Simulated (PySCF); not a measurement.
The numbers below are computed, except where a source is named.
# CH7Ge2O3

CH7Ge2O3 is a small molecule (built as: Ge site whose three back bonds go to GeH3, OH, OCH3; end group O), neutral, doublet. The structure, one conformer, was relaxed in the gas phase by PBE0-D3(BJ)/def2-SVP. No frequency run checks that it is a minimum.

SMILES: C[O][Ge]([O])([OH])[GeH3]

Coordinates in Å:
```
Ge1     0.311    0.781    0.397
Ge2     1.955   -0.990    0.142
O3      0.962    2.366   -0.010
O4     -1.137    0.680   -0.621
C5     -2.059   -0.370   -0.478
O6     -0.161    0.607    2.110
H7      1.252   -2.344    0.318
H8      3.065   -0.824    1.186
H9      2.527   -0.880   -1.280
H10     0.279    2.925   -0.403
H11    -1.691   -1.308   -0.934
H12    -2.305   -0.575    0.578
H13    -2.988   -0.088   -0.998
```

EPR values by unrestricted B3LYP, IGLO-III on C O, def2-TZVP-core on Ge, pcH-1 on H (-core: s and p functions uncontracted, three tight s functions added).

Q: Predict g and the largest hyperfine couplings. Where does the spin sit?

A: g = 2.0024, 2.0162, 2.0347. The spin sits on O6 (93 %, bonded to 1 Ge) by Mulliken populations.
```json
{"atom": "O6", "isotope": "17O", "isotropic (MHz)": "-39.7", "dipolar, principal values (MHz)": "-252.9, 126.2, 126.7"}
{"atom": "H9", "isotope": "1H", "isotropic (MHz)": "37.8", "dipolar, principal values (MHz)": "-1.5, 0.0, 1.5"}
{"atom": "Ge2", "isotope": "73Ge", "isotropic (MHz)": "-15.3", "dipolar, principal values (MHz)": "-7.4, 3.5, 3.9"}
{"atom": "Ge1", "isotope": "73Ge", "isotropic (MHz)": "13.5", "dipolar, principal values (MHz)": "-2.2, 0.4, 1.8"}
{"atom": "O3", "isotope": "17O", "isotropic (MHz)": "-3.4", "dipolar, principal values (MHz)": "-4.2, 1.8, 2.4"}
{"atom": "O4", "isotope": "17O", "isotropic (MHz)": "-0.7", "dipolar, principal values (MHz)": "-5.4, 2.5, 2.9"}
```

Q: How do the isotropic couplings move with BHandHLYP?

A: O6 -39.7 to -61.8 MHz, H9 37.8 to 25.2 MHz, Ge2 -15.3 to -12.0 MHz, Ge1 13.5 to 16.8 MHz.

Hyperfine couplings lack scalar relativity, which matters from Cu on.

Of two timed runs behind this (inputs of 13 atoms), the shorter needed 10 min of wall time and the longer 12 min, on one thread of Arm Neoverse V1. The hosts were shared, so the times are rough.
